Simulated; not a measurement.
Values are calculated unless marked as measured or tabulated.
Problem. Mean orbital radii <r> (bohr) of neutral hassium, [Rn] 5f14 6d6 7s2, of relativity; Dirac values are averaged over j with weights 2j + 1. Spin-unpolarised spherical Kohn-Sham, BLYP, point nucleus unless stated (finite: rms radius 5.9666 fm), a radial shooting solver on a logarithmic mesh with Libxc functionals. A level marked "c x" has the speed of light scaled by that factor and shares open shells by 2j + 1; other Dirac levels either fill j = l - 1/2 first or share by 2j + 1.

| shell | non-rel. |
|---|---|
| 4p | 0.2942 |
| 4d | 0.2857 |
| 4f | 0.2646 |
| 5s | 0.5867 |
| 5p | 0.6026 |
| 5d | 0.6419 |
| 6s | 1.270 |
| 5f | 0.7626 |
| 6p | 1.396 |
| 6d | 1.951 |
| 7s | 3.658 |
| 7p (empty) | 5.101 |

Give the values at the level "Dirac, c x 1.5".

Solution. 
shell       Dirac, c x 1.5  change of magnitude (%)
4p                  0.2834                    -3.65
4d                  0.2833                    -0.83
4f                  0.2660                    +0.51
5s                  0.5468                    -6.80
5p                  0.5823                    -3.37
5d                  0.6395                    -0.38
6s                   1.172                    -7.67
5f                  0.7785                    +2.08
6p                   1.348                    -3.44
6d                   2.005                    +2.78
7s                   3.321                    -9.20
7p (empty)           5.037                    -1.25

Cost: of two timed runs behind this, the shorter took 0.22 s of wall time and the longer 0.34 s, on one thread (processor not recorded).
